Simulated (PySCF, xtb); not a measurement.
B(H)(OMe)(OiPr) (C4H11BO2), SMILES C(OBOC)(C)C. One conformer was computed; it need not be the lowest.

Harmonic wavenumbers (cm⁻¹) from GFN2-xTB (xtb) at its own minimum, in rising order: 30, 86, 115, 153, 179, 215, 247, 299, 343, 398, 479, 610, 794, 825, 937, 941, 971, 977, 1064, 1134, 1139, 1147, 1158, 1173, 1212, 1299, 1316, 1319, 1390, 1402, 1415, 1474, 1476, 1479, 1483, 1488, 1499, 2548, 2882, 2946, 2947, 2962, 3037, 3040, 3045, 3046, 3048, 3049.

### Question
What does B3LYP-D3(BJ)/def2-SVP in PySCF give at its own minimum? (The exact figures need the calculation; the answer reports its results.)

### Answer
45, 99, 131, 139, 233, 244, 270, 302, 362, 407, 486, 632, 802, 910, 928, 932, 947, 1016, 1116, 1154, 1162, 1183, 1188, 1194, 1301, 1357, 1367, 1397, 1403, 1432, 1455, 1460, 1467, 1471, 1478, 1484, 1512, 2589, 3012, 3032, 3036, 3042, 3098, 3100, 3116, 3124, 3127, 3130. Paired by order, the mean absolute difference is 39 cm⁻¹ and the zero-point energies are 94.7 and 97.0 kcal/mol.
